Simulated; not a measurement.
Input (wB97X/def2-TZVPD):

Input:
```yaml
crystal:
  periodic: [false, false, false]
  atoms:
    - {symbol: O, position_ang: [-1.21346238, -0.49365401, 0.06991401]}
    - {symbol: S, position_ang: [-0.11286175, 0.45810328, -0.01665189]}
    - {symbol: F, position_ang: [1.27927632, -0.37560225, -0.03254241]}
basis:
  gaussian:
    orbitals: def2-TZVPD
hamiltonian:
  xc: {name: wB97X}
magnetization: {spin_polarized: true, initial_magnetization: 1}
```

End of the output:

```
WARN dft: RAYON_NUM_THREADS=1 ignored (pool sized by the plan → 1); use --threads N
Functional definition: wB97X
integrals: 0.05 GiB planned
677 factors; their error is unknown
integrals: 0.09 GiB planned
163 factors; integrals over basis functions are off by at most 2.8e-5 eV
mean field: 0.63 GiB planned
mean field evaluation 1: about -15594.8942 eV, gradient 3.7e1 eV
mean field evaluation 2: about -15589.5566 eV, gradient 5.5e1 eV
mean field evaluation 4: about -15599.4588 eV, gradient 3.0e0 eV
mean field evaluation 8: about -15599.4877 eV, gradient 8.4e-2 eV
mean field evaluation 16: about -15599.5145 eV, gradient 5.7e-4 eV
mean field -15599.51452746 eV, -573.2715851534 hartree, gradient 5.1e-5 eV, S^2 0.756538; 0 other end points of the search recorded, 0 dependent functions left out
reference -15599.51449138 eV, -573.2715838276 hartree; 17, 16 occupied and 109, 110 virtual orbitals, 677 factors
Total energy: -15599.51449138 eV, -573.2715838276 hartree
```
